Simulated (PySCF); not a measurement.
These are PySCF 2.14.0 with PBE0-D3(BJ)/def2-TZVP values and carry that method's errors.

```python
import json, numpy as np
from pyscf import gto, dft
from fastk import lowrank_exchange
atoms = """
O     -1.451461    -0.082223     0.886006
C     -0.624412     0.612936    -0.012034
C      0.412615    -0.300821    -0.623232
O      1.189909    -0.926034     0.384794
H     -0.872426    -0.664119     1.391312
H     -1.263592     1.032410    -0.794023
H     -0.119790     1.456255     0.488745
H     -0.082039    -1.112960    -1.160632
H      1.041121     0.250159    -1.334583
H      1.770074    -0.265607     0.773647
"""
def scf(charge, spin, dm0=None):
    mol = gto.M(atom=atoms, basis='def2-tzvp', ecp={}, charge=charge, spin=spin, verbose=4, max_memory=5040)
    mf = dft.KS(mol, xc='pbe0').density_fit(auxbasis="def2-universal-jkfit")
    mf.disp = 'd3bj'
    mf.grids.level = 3
    mf.conv_tol = 1e-8
    mf.max_cycle = 60
    mf.kernel(dm0)
    if not mf.converged:
        mf = mf.newton().run(mf.mo_coeff, mf.mo_occ).undo_soscf()
    return mf
mf = scf(0, 0)
lowrank_exchange(mf)  # same exchange matrices as the stock routine, built faster for response steps
e, occ = np.ravel(mf.mo_energy), np.ravel(mf.mo_occ)
ev = 27.211386245988
occupied, empty = np.sort(e[occ > 0]) * ev, np.sort(e[occ == 0]) * ev
print("highest occupied levels (eV):", np.round(occupied[-6:], 3))
print("lowest empty levels (eV):", np.round(empty[:6], 3))
res = dict(converged=bool(mf.converged), energy=mf.e_tot, dispersion=float(mf.get_dispersion()) if mf.do_disp() else 0.0, nlc=bool(mf.do_nlc()), nao=mf.mol.nao, cycles=mf.cycles,
           occupied=occupied[-8:].tolist(), empty=empty[:8].tolist(), dipole=mf.dip_moment().tolist(), s2=float(mf.spin_square()[0]),
           mulliken=mf.mulliken_pop(verbose=3)[1].tolist(), meta_lowdin=mf.mulliken_meta(verbose=3)[1].tolist())
mf.grids = dft.gen_grid.Grids(mf.mol).set(level=1).build()  # coarser grid for the response steps
for singlet, n in ((True, 6), (False, 3)):
    td = mf.TDA(); td.singlet = singlet; td.nstates = n; td.conv_tol = 1e-4; td.kernel(); td.analyze(verbose=3)
    res["singlets" if singlet else "triplets"] = dict(e=(td.e * ev).tolist(), converged=np.ravel(td.converged).tolist(), f=td.oscillator_strength().tolist() if singlet else None)
dm = mf.make_rdm1()
res["vertical"] = []
for charge, spin in [(1, 1)]:
    ion = scf(charge, spin, np.array([dm / 2, dm / 2]) if dm.ndim == 2 else dm.sum(0))
    res["vertical"].append(dict(charge=charge, spin=spin, energy=ion.e_tot, converged=bool(ion.converged), s2=float(ion.spin_square()[0]), homo=float(np.ravel(ion.mo_energy)[np.ravel(ion.mo_occ) > 0].max() * ev)))
json.dump(res, open("result.json", "w"))
```

Output (fastk is a local helper that only speeds up exchange builds; the second block of atomic charges is the meta-Löwdin one):

```
nuclear repulsion = 133.978320262044
number of shells = 68
number of NR pGTOs = 232
number of NR cGTOs = 160
basis = def2-tzvp
ecp = {}

******** <class 'pyscf.df.df_jk.DFRKS'> ********
method = DFRKS
initial guess = minao
damping factor = 0
level_shift factor = 0
DIIS = <class 'pyscf.scf.diis.CDIIS'>
diis_start_cycle = 1
diis_space = 8
diis_damp = 0
SCF conv_tol = 1e-08
SCF conv_tol_grad = None
SCF max_cycles = 60
direct_scf = False
XC library pyscf.dft.libxc version 7.1.2
    S. Lehtola, C. Steigemann, M. J. T. Oliveira, and M. A. L. Marques,  SoftwareX 7, 1–5 (2018)
XC functionals = pbe0
    C. Adamo and V. Barone,  J. Chem. Phys. 110, 6158 (1999)
    M. Ernzerhof and G. E. Scuseria,  J. Chem. Phys. 110, 5029 (1999)
radial grids:
    Treutler-Ahlrichs [JCP 102, 346 (1995); DOI:10.1063/1.469408] (M4) radial grids

becke partition: Becke, JCP 88, 2547 (1988); DOI:10.1063/1.454033
grids dens level: 3
symmetrized grids: False
small_rho_cutoff = 0
Initial guess from minao.
tot grids = 115248
******** <class 'pyscf.df.df.DF'> ********
auxbasis = def2-universal-jkfit
Calc dispersion correction with DFTD3.
Parameters: xc=pbe0, version=d3bj, atm=False
init E= -230.41192321951
  HOMO = -0.346278453428667  LUMO = -0.00941864901009026  gap/eV = 9.16642
cycle= 1 E= -229.977224660952  delta_E= 0.435  |g|= 0.826  |ddm|= 2.12
  HOMO = -0.156650959477194  LUMO = 0.0374462703367762  gap/eV = 5.28165
cycle= 2 E= -229.823573440477  delta_E= 0.154  |g|= 1.25  |ddm|= 1.63
  HOMO = -0.282684988747722  LUMO = 0.0255170763689172  gap/eV = 8.38661
cycle= 3 E= -230.09725659556  delta_E= -0.274  |g|= 0.0693  |ddm|=  1.1
  HOMO = -0.285564711064385  LUMO = 0.0273178172024195  gap/eV = 8.51397
cycle= 4 E= -230.098088011152  delta_E= -0.000831  |g|= 0.0281  |ddm|= 0.0701
  HOMO = -0.282722249111998  LUMO = 0.0281458736982039  gap/eV = 8.45915
cycle= 5 E= -230.098266990114  delta_E= -0.000179  |g|= 0.00714  |ddm|= 0.0242
  HOMO = -0.283646800035672  LUMO = 0.0278333545112197  gap/eV = 8.47581
cycle= 6 E= -230.098277764897  delta_E= -1.08e-05  |g|= 0.000752  |ddm|= 0.00725
  HOMO = -0.283573034280455  LUMO = 0.0278611517740011  gap/eV = 8.47456
cycle= 7 E= -230.098277878286  delta_E= -1.13e-07  |g|= 0.000306  |ddm|= 0.00116
  HOMO = -0.283603721468751  LUMO = 0.0278648630281921  gap/eV = 8.47549
cycle= 8 E= -230.098277890683  delta_E= -1.24e-08  |g|= 0.000154  |ddm|= 0.000305
  HOMO = -0.283599757686392  LUMO = 0.027860161808313  gap/eV = 8.47526
cycle= 9 E= -230.098277894845  delta_E= -4.16e-09  |g|= 1.21e-05  |ddm|= 0.000128
  HOMO = -0.283598599302309  LUMO = 0.0278613491654198  gap/eV = 8.47526
Extra cycle  E= -230.098277894844  delta_E= 8.53e-13  |g|= 1.37e-05  |ddm|= 2.33e-05
converged SCF energy = -230.098277894844
highest occupied levels (eV): [-12.526 -11.429  -9.931  -9.703  -8.556  -7.717]
lowest empty levels (eV): [0.758 1.927 2.368 2.597 3.174 3.492]
Calc dispersion correction with DFTD3.
Parameters: xc=pbe0, version=d3bj, atm=False
Dipole moment(X, Y, Z, Debye):  1.85488,  1.26919, -0.56130
 ** Mulliken atomic charges  **
charge of    0O =     -0.44707
charge of    1C =     -0.03802
charge of    2C =     -0.07290
charge of    3O =     -0.46158
charge of    4H =      0.31366
charge of    5H =      0.10178
charge of    6H =      0.07957
charge of    7H =      0.11532
charge of    8H =      0.09955
charge of    9H =      0.30969
 ** Mulliken atomic charges  **
charge of    0O =     -0.54217
charge of    1C =     -0.00531
charge of    2C =     -0.01388
charge of    3O =     -0.54413
charge of    4H =      0.33978
charge of    5H =      0.12034
charge of    6H =      0.08383
charge of    7H =      0.12460
charge of    8H =      0.09910
charge of    9H =      0.33784
tot grids = 35552

******** <class 'pyscf.tdscf.rks.TDA'> for <class 'pyscf.df.df_jk.DFRKS'> ********
nstates = 6 singlet
deg_eia_thresh = 1.000e-03
wfnsym = None
conv_tol = 0.0001
eigh lindep = 1e-12
eigh level_shift = 0
eigh max_cycle = 100

Excitation energies (eV)
[7.09158788 7.77599854 8.28117376 8.68539047 8.93670664 9.01014348]

** Singlet excitation energies and oscillator strengths **
Excited State   1:      7.09159 eV    174.83 nm  f=0.0050
Excited State   2:      7.77600 eV    159.44 nm  f=0.0183
Excited State   3:      8.28117 eV    149.72 nm  f=0.0372
Excited State   4:      8.68539 eV    142.75 nm  f=0.0217
Excited State   5:      8.93671 eV    138.74 nm  f=0.0007
Excited State   6:      9.01014 eV    137.61 nm  f=0.0743

******** <class 'pyscf.tdscf.rks.TDA'> for <class 'pyscf.df.df_jk.DFRKS'> ********
nstates = 3 triplet
deg_eia_thresh = 1.000e-03
wfnsym = None
conv_tol = 0.0001
eigh lindep = 1e-12
eigh level_shift = 0
eigh max_cycle = 100

Excitation energies (eV)
[6.77053269 7.38118489 7.86200856]

** Triplet excitation energies and oscillator strengths **
Excited State   1:      6.77053 eV    183.12 nm  f=0.0000
Excited State   2:      7.38118 eV    167.97 nm  f=0.0000
Excited State   3:      7.86201 eV    157.70 nm  f=0.0000

nuclear repulsion = 133.978320262044
number of shells = 68
number of NR pGTOs = 232
number of NR cGTOs = 160
basis = def2-tzvp
ecp = {}

******** <class 'pyscf.df.df_jk.DFUKS'> ********
method = DFUKS
initial guess = minao
damping factor = 0
level_shift factor = 0
DIIS = <class 'pyscf.scf.diis.CDIIS'>
diis_start_cycle = 1
diis_space = 8
diis_damp = 0
SCF conv_tol = 1e-08
SCF conv_tol_grad = None
SCF max_cycles = 60
direct_scf = False
number electrons alpha = 17  beta = 16
XC library pyscf.dft.libxc version 7.1.2
    S. Lehtola, C. Steigemann, M. J. T. Oliveira, and M. A. L. Marques,  SoftwareX 7, 1–5 (2018)
XC functionals = pbe0
    C. Adamo and V. Barone,  J. Chem. Phys. 110, 6158 (1999)
    M. Ernzerhof and G. E. Scuseria,  J. Chem. Phys. 110, 5029 (1999)
radial grids:
    Treutler-Ahlrichs [JCP 102, 346 (1995); DOI:10.1063/1.469408] (M4) radial grids

becke partition: Becke, JCP 88, 2547 (1988); DOI:10.1063/1.454033
grids dens level: 3
symmetrized grids: False
small_rho_cutoff = 0
tot grids = 115248
******** <class 'pyscf.df.df.DF'> ********
auxbasis = def2-universal-jkfit
Calc dispersion correction with DFTD3.
Parameters: xc=pbe0, version=d3bj, atm=False
init E= -230.098277894844
  alpha nocc = 17  HOMO = -0.283599448497284  LUMO = 0.0278601572382833
  beta  nocc = 16  HOMO = -0.314445844559138  LUMO = -0.283599448497274

WARN: HOMO -0.283599448497284 >= LUMO -0.283599448497274

cycle= 1 E= -229.666671062115  delta_E= 0.432  |g|= 0.35  |ddm|= 0.575
  alpha nocc = 17  HOMO = -0.594331288533112  LUMO = -0.22121142242808
  beta  nocc = 16  HOMO = -0.611129685528699  LUMO = -0.540661654788231
  HOMO = -0.594331288533  LUMO = -0.540661654788  gap/eV = 1.46043
cycle= 2 E= -229.515229852174  delta_E= 0.151  |g|= 0.734  |ddm|= 0.722
  alpha nocc = 17  HOMO = -0.612348859490867  LUMO = -0.191601111337157
  beta  nocc = 16  HOMO = -0.580008418943684  LUMO = -0.493864197933732
  HOMO = -0.580008418944  LUMO = -0.493864197934  gap/eV = 2.34410
cycle= 3 E= -229.702267770981  delta_E= -0.187  |g|= 0.249  |ddm|= 0.543
  alpha nocc = 17  HOMO = -0.578802905450665  LUMO = -0.17693872306431
  beta  nocc = 16  HOMO = -0.54560073310725  LUMO = -0.471989322644674
  HOMO = -0.545600733107  LUMO = -0.471989322645  gap/eV = 2.00307
cycle= 4 E= -229.725605732234  delta_E= -0.0233  |g|= 0.0463  |ddm|= 0.185
  alpha nocc = 17  HOMO = -0.578565410549697  LUMO = -0.173318489149572
  beta  nocc = 16  HOMO = -0.544506312442902  LUMO = -0.460131222603909
  HOMO = -0.544506312443  LUMO = -0.460131222604  gap/eV = 2.29596
cycle= 5 E= -229.726356153557  delta_E= -0.00075  |g|= 0.0219  |ddm|= 0.0388
  alpha nocc = 17  HOMO = -0.579552717789309  LUMO = -0.173748646028496
  beta  nocc = 16  HOMO = -0.544529381855114  LUMO = -0.459985886720244
  HOMO = -0.544529381855  LUMO = -0.45998588672  gap/eV = 2.30055
cycle= 6 E= -229.726555090598  delta_E= -0.000199  |g|= 0.00412  |ddm|= 0.0132
  alpha nocc = 17  HOMO = -0.579801640412718  LUMO = -0.173883704524165
  beta  nocc = 16  HOMO = -0.544407322645988  LUMO = -0.459702554958817
  HOMO = -0.544407322646  LUMO = -0.459702554959  gap/eV = 2.30493
cycle= 7 E= -229.726567369242  delta_E= -1.23e-05  |g|= 0.00116  |ddm|= 0.00508
  alpha nocc = 17  HOMO = -0.58000126370121  LUMO = -0.173864864581461
  beta  nocc = 16  HOMO = -0.544414281134451  LUMO = -0.459712012987453
  HOMO = -0.544414281134  LUMO = -0.459712012987  gap/eV = 2.30487
cycle= 8 E= -229.726569058578  delta_E= -1.69e-06  |g|= 0.000535  |ddm|= 0.00197
  alpha nocc = 17  HOMO = -0.580110378324644  LUMO = -0.173903406431748
  beta  nocc = 16  HOMO = -0.544463889097223  LUMO = -0.459711155966783
  HOMO = -0.544463889097  LUMO = -0.459711155967  gap/eV = 2.30624
cycle= 9 E= -229.726569608672  delta_E= -5.5e-07  |g|= 0.000232  |ddm|= 0.00118
  alpha nocc = 17  HOMO = -0.580112775244409  LUMO = -0.173895750472209
  beta  nocc = 16  HOMO = -0.544474552401841  LUMO = -0.459693973565489
  HOMO = -0.544474552402  LUMO = -0.459693973565  gap/eV = 2.30700
cycle= 10 E= -229.726569739641  delta_E= -1.31e-07  |g|= 0.000257  |ddm|= 0.000746
  alpha nocc = 17  HOMO = -0.580149441917818  LUMO = -0.1738978221879
  beta  nocc = 16  HOMO = -0.544487341603226  LUMO = -0.459700663789576
  HOMO = -0.544487341603  LUMO = -0.45970066379  gap/eV = 2.30716
cycle= 11 E= -229.726569792126  delta_E= -5.25e-08  |g|= 0.000146  |ddm|= 0.000384
  alpha nocc = 17  HOMO = -0.580178947983516  LUMO = -0.173902748984347
  beta  nocc = 16  HOMO = -0.544500471337177  LUMO = -0.459703815530411
  HOMO = -0.544500471337  LUMO = -0.45970381553  gap/eV = 2.30743
cycle= 12 E= -229.726569805146  delta_E= -1.3e-08  |g|= 7.2e-05  |ddm|= 0.000202
  alpha nocc = 17  HOMO = -0.580184523041392  LUMO = -0.173900046583753
  beta  nocc = 16  HOMO = -0.54449502591406  LUMO = -0.459694601727122
  HOMO = -0.544495025914  LUMO = -0.459694601727  gap/eV = 2.30754
cycle= 13 E= -229.726569808013  delta_E= -2.87e-09  |g|= 2.72e-05  |ddm|= 0.0001
  alpha nocc = 17  HOMO = -0.580196686056365  LUMO = -0.173903991611624
  beta  nocc = 16  HOMO = -0.544503609917289  LUMO = -0.45970434952541
  HOMO = -0.544503609917  LUMO = -0.459704349525  gap/eV = 2.30751
Extra cycle  E= -229.726569807793  delta_E= 2.2e-10  |g|= 4.4e-05  |ddm|= 4.98e-05
converged SCF energy = -229.726569807793  <S^2> = 0.75535911  2S+1 = 2.0053519
```

Cost: very roughly 110 core-seconds.
